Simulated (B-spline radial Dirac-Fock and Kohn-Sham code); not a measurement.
# Core and valence levels of Am²⁵⁺

System: americium as Am²⁵⁺, [Xe] 4f14 5d2; nuclear rms radius 5.9048 fm (A = 243).

Method: Dirac-Fock (average of configuration) total-energy differences with a finite nucleus, the Breit interaction including its frequency dependence, and self-energy and vacuum-polarisation corrections. Computed with a radial finite-basis atomic code. Correlation and solid-state effects are left out. Energies are counted from the vacuum level.

All terms are in eV, carry their sign (relaxation lowers the binding energy) and add up to the binding energy; ⟨r⟩ is the mean radius of the orbital in the initial state.

| subshell | −ε (Koopmans) | relaxation | Breit | self-energy | vacuum polarisation | binding energy | ⟨r⟩ (bohr) |
| --- | --- | --- | --- | --- | --- | --- | --- |
| 1s | 126549.7 | -94.50 | -537.55 | -389.37 | 101.90 | 125630.2 | 0.013 |
| 2s | 24640.1 | -51.64 | -68.01 | -65.09 | 16.51 | 24471.9 | 0.054 |
| 2p1/2 | 23784.6 | -57.63 | -112.34 | -6.74 | 2.18 | 23610.0 | 0.043 |
| 2p3/2 | 19284.6 | -50.98 | -58.52 | -6.03 | -0.48 | 19168.6 | 0.054 |
| 3s | 6838.4 | -24.75 | -13.84 | -15.32 | 3.89 | 6788.3 | 0.140 |
| 3p1/2 | 6449.5 | -26.37 | -23.14 | -1.99 | 0.57 | 6398.6 | 0.131 |
| 3p3/2 | 5391.9 | -22.86 | -11.33 | -1.62 | -0.15 | 5355.9 | 0.150 |
| 3d3/2 | 4784.2 | -26.51 | -10.19 | 0.95 | -0.17 | 4748.2 | 0.130 |
| 3d5/2 | 4574.9 | -25.37 | -6.81 | 0.42 | -0.16 | 4543.0 | 0.135 |
| 4s | 2271.0 | -7.19 | -3.45 | -4.16 | 1.06 | 2257.2 | 0.302 |
| 4p1/2 | 2092.2 | -7.38 | -5.76 | -0.46 | 0.15 | 2078.7 | 0.300 |
| 4p3/2 | 1805.9 | -5.84 | -2.53 | -0.37 | -0.05 | ? | 0.335 |
| 4d3/2 | 1521.2 | -6.25 | -1.97 | 0.29 | -0.05 | 1513.2 | 0.331 |
| 4d5/2 | 1468.4 | -5.81 | -1.14 | 0.16 | -0.05 | 1461.6 | 0.341 |
| 4f5/2 | 1095.9 | -6.68 | -0.32 | 0.26 | -0.04 | 1089.1 | 0.325 |
| 4f7/2 | 1081.8 | -6.44 | 0.06 | 0.21 | -0.04 | 1075.6 | 0.330 |
| 5s | 954.7 | -0.95 | -1.02 | -1.20 | 0.31 | 951.9 | 0.602 |
| 5p1/2 | 874.5 | -0.96 | -1.60 | -0.12 | 0.04 | 871.8 | 0.616 |
| 5p3/2 | 792.8 | -0.72 | -0.70 | -0.09 | -0.02 | 791.3 | 0.673 |
| 5d | 671.3 | -0.59 | -0.35 | 0.07 | -0.02 | 670.4 | 0.725 |

Question: Which binding energy belongs in the row of 4p3/2?

Answer: 1797.1 eV, the sum of the terms in that row (to rounding).

For the deepest level, K (1s), the Breit terms make up -0.428 % of the binding energy, QED -0.229 % and orbital relaxation -0.075 %.

Spin-orbit splittings: 2p 4441.5 eV, 3p 1042.6 eV, 3d 205.2 eV, 4p 281.6 eV, 4d 51.62 eV, 4f 13.53 eV, 5p 80.55 eV.

Going to the tabulated ground configuration of the next ion removes an electron from O4,5 (5d), computed at 670.4 eV. NIST lists 680 ± 4 eV as the ionisation energy of this species (theoretical), +9.59 eV from the computed value. Where a p, d or f shell is open in either ion the computed value averages over both j values and all terms, while the table refers to the lowest levels; that difference holds spin-orbit splitting (largest in heavy or highly charged ions), term energies where several electrons share open shells, and correlation, and it can reach 10 % or more.
